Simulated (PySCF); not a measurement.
Results of a calculation; reference values are marked as such.
Ge2H3ClO2F

The system: Ge2H3ClO2F, a small molecule (built as: Ge site whose three back bonds go to OGeH3, F, Cl; end group O); neutral, doublet. The structure, one conformer, was relaxed in the gas phase by PBE0-D3(BJ)/def2-SVP. No frequency run checks that it is a minimum.

SMILES: [O][Ge]([F])([Cl])[O][GeH3]

```xyz
9

Ge    0.039   -0.687   -1.378
O     0.796    0.250   -0.144
Ge    0.134    0.838    1.429
F     1.231   -1.007   -2.568
Cl   -0.762   -2.534   -0.698
O    -1.349    0.176   -2.087
H    -0.353    2.275    1.204
H     1.320    0.765    2.396
H    -1.013   -0.100    1.838
```
Atoms count from 1 in this order.

EPR values by unrestricted B3LYP, IGLO-III on Cl F O, def2-TZVP-core on Ge, pcH-1 on H (-core: s and p functions uncontracted, three tight s functions added).

(1) Predict g and the largest hyperfine couplings. Where does the spin sit?

(2) How do the isotropic couplings move with BHandHLYP?

## Answers

(1) g = 2.0040, 2.0067, 2.0535. The spin sits on O6 (99 %, bonded to 1 Ge) by Mulliken populations.
| atom | isotope | isotropic (MHz) | dipolar, principal values (MHz) |
| --- | --- | --- | --- |
| O6 | 17O | -41.4 | -268.4, 133.0, 135.4 |
| Ge1 | 73Ge | 23.8 | -0.4, -0.2, 0.6 |
| F4 | 19F | -12.4 | -10.2, 2.0, 8.1 |
| Cl5 | 35Cl | 0.7 | -8.6, -7.8, 16.4 |
| O2 | 17O | -0.7 | -7.3, 3.5, 3.8 |
| H8 | 1H | 1.8 | -0.6, -0.6, 1.1 |

(2) O6 -41.4 to -64.1 MHz, Ge1 23.8 to 25.2 MHz, F4 -12.4 to -12.9 MHz, Cl5 0.7 to 1.5 MHz.

Hyperfine couplings lack scalar relativity, which matters from Cu on.

Of two timed runs behind this (inputs of 9 atoms), the shorter took 9.6 min of wall time and the longer 9.7 min, on one thread of Arm Neoverse V1. The hosts were shared with other jobs.
